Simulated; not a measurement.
A set of 12 reactions (substitution), with CCSD(T)/CBS values in kJ/mol:

| reaction | ΔE |
| --- | --- |
| `NC[SiH](Cl)I` + HCl → `ClC[SiH](Cl)I` + NH₃ | -19.4 |
| `Cc1cc(C)on1` + `C[NH][SnH2][OH]` → `C[NH][SnH2][O]C` + `Cc1ccno1` | 78.9 |
| `FBSCF` + `CSS` → `CSSCF` + `FBS` | -19.3 |
| `C[SiH2]SCF` + `OC(O)Cl` → `COC(O)Cl` + `FCS[SiH3]` | 91.9 |
| `C=C(F)[SeH]` + HCl → `C=C(Cl)[SeH]` + H–F | -21.5 |
| `N=C1[SiH2]C1Cl` + H–F → `N=C1[SiH2]C1F` + HCl | 43.3 |
| `CC(F)C=N` + CH₃NH₂ → `CNC=N` + `CCF` | -20.7 |
| `NCBCl` + H–F → `FCBCl` + NH₃ | 22.5 |
| `C[SiH](C)[NH][AlH2]` + H₂Se → `C[SeH]` + `C[SiH2][NH][AlH2]` | 52.8 |
| `CC(C)(C)Cl` + HCl → `CC(C)(Cl)Cl` + CH₄ | 25.3 |
| `[SH][GeH2][C]1=NC1` + H₂Te → `[TeH]C1=NC1` + `[SH][GeH3]` | 18.4 |
| `C#CNCN` + `CBO` → `CBOCN` + `C#CN` | 20.2 |

Isolated molecules relaxed with PBE0-D4/def2-TZVP; ΔE leaves out vibrations. CCSD(T)/CBS is the MP2 limit (def2-TZVPP, def2-QZVPP) plus CCSD(T) − MP2 in def2-TZVPP, frozen cores. This one scheme is used for every species. Functionals use def2-TZVPP. B3LYP here is the variant with VWN-RPA as its local correlation; programs differ in this. Elements past krypton have def2 core potentials. For Ge, I, Se, Sn, Te outer-core shells are correlated without core-valence functions, which leaves a few kJ/mol of doubt a bond. Scalar relativity is left out up to krypton. Each species was taken in one conformer, which may not be the lowest.

Problem. Give the mean, mean absolute and largest difference (level minus CCSD(T)/CBS, kJ/mol) for: r2SCAN-D4, PBE0-D4, B3LYP-D4, ωB97X-V, B2PLYP, PBE, B3LYP, SCS-MP2/def2-TZVPP, CCSD/def2-TZVPP, CCSD(T)/def2-TZVPP, HF/def2-QZVPP, HF/CBS(def2), MP2/CBS(def2), CCSD/CBS(def2). (An estimate is asked.)

Solution. The calculation gave: 
| level | mean | mean absolute | largest |
| --- | --- | --- | --- |
| r2SCAN-D4 | -2.8 | 6.1 | 16.2 |
| PBE0-D4 | -1.2 | 3.9 | -11.7 |
| B3LYP-D4 | -3.8 | 6.4 | 13.4 |
| ωB97X-V | -1.7 | 5.8 | 17.3 |
| B2PLYP | -3.0 | 5.4 | 11.9 |
| PBE | -4.4 | 7.4 | -18.4 |
| B3LYP | -4.8 | 9.2 | 20.9 |
| SCS-MP2/def2-TZVPP | -1.1 | 1.8 | -6.0 |
| CCSD/def2-TZVPP | 0.8 | 4.4 | 10.3 |
| CCSD(T)/def2-TZVPP | 0.3 | 3.0 | 7.0 |
| HF/def2-QZVPP | -2.8 | 10.4 | 26.4 |
| HF/CBS(def2) | -2.8 | 10.4 | 26.4 |
| MP2/CBS(def2) | 0.5 | 5.9 | 13.8 |
| CCSD/CBS(def2) | 0.5 | 1.4 | 3.3 |

The largest T1 diagnostic in the set is 0.015, for `Cc1ccno1` (customary mark 0.02).

CCSD(T)/CBS is a level of theory with its own doubt, and the functionals carry their triple-zeta basis error, so these figures describe this set and don't rank the functionals.

Wall-clock times of runs on species here (2 to 15 atoms): PBE0-D4/def2-TZVPP single point (42 runs), 0.15 to 8.5 s each on 2 to 4 threads, plus one NVIDIA H100 GPU for 2 of the runs; wB97X-V/def2-TZVPP single point (42 runs), 0.4 to 15 s each on 2 to 4 threads, plus one NVIDIA H100 GPU for 2 of the runs; MP2/def2-QZVPP single point (34 runs), 4.9 to 40 s each on 2 to 4 threads, plus one NVIDIA H100 GPU for 2 of the runs; PBE0-D4/def2-TZVP vibrational analysis (31 runs), 1.2 s to 2.9 min each on 2 to 4 threads, plus one NVIDIA H100 GPU for one of the runs. They ran on various AMD EPYC, Arm Neoverse and Intel Xeon processors (where recorded). Some hosts and some GPUs were shared with other jobs. The program was a development build.
